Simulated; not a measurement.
Values are calculated unless marked as measured or tabulated.
Valence configurations of Bh I (all share [Rn]). Level of theory: scalar-relativistic Kohn-Sham, PBE, spin-polarised, spherical densities, finite nucleus; open shells are filled with parallel spins first (spin-orbit coupling, left out, can overturn this in heavy ions); Fermi nuclear charge, rms radius 5.97 fm (estimated from 0.836 A^(1/3) + 0.57 fm) (a radial shooting solver on a logarithmic mesh with Libxc functionals). Energies are relative to 5f14 6d5 7s2; eigenvalues in eV for spin up.

| valence | E (eV) | moment (Bohr magnetons) | e(5f) | e(6d) | e(7p) | e(7s) |
|---|---|---|---|---|---|---|
| 5f14 6d5 7s2 | 0.000 | 5 | -35.999 | -5.297 | - | -8.004 |
| 5f13 6d6 7s2 | 35.022 | 5 | -42.105 | -6.121 | - | -8.143 |
| 5f14 6d5.5 7s1.5 | 1.575 | 5 | -35.386 | -4.932 | - | -7.840 |
| 5f14 6d7 | 8.359 | 3 | -33.928 | -3.840 | - | - |
| 5f14 6d5.5 7s0.5 7p1 | 7.009 | 6 | -37.275 | -6.643 | -2.349 | -9.299 |
| 5f13 6d5 7s2 7p1 | 37.995 | 7 | -45.678 | -9.057 | -2.559 | -10.325 |
| 5f13 6d7 7s1 | 37.628 | 5 | -40.697 | -5.250 | - | -7.759 |
| 5f13.5 6d5 7s2 7p0.5 | 18.033 | 6 | -40.797 | -7.161 | -2.009 | -9.181 |
| 5f13 6d5.5 7s1.5 7p1 | 38.920 | 7 | -44.832 | -8.523 | -2.500 | -10.081 |
| 5f14 6d4.5 7s0.5 7p2 | 10.484 | 7 | -40.499 | -9.002 | -3.284 | -11.009 |

NIST lists [Rn] 5f14 6d5 7s2 as the ground configuration; this level of theory agrees among the configurations tried. The energies are those of spherical high-spin densities, not of single terms.

Time and hardware: 10 timed runs behind this took 0.39 to 0.42 s of wall time each (median 0.4 s), on one thread (processor not recorded).
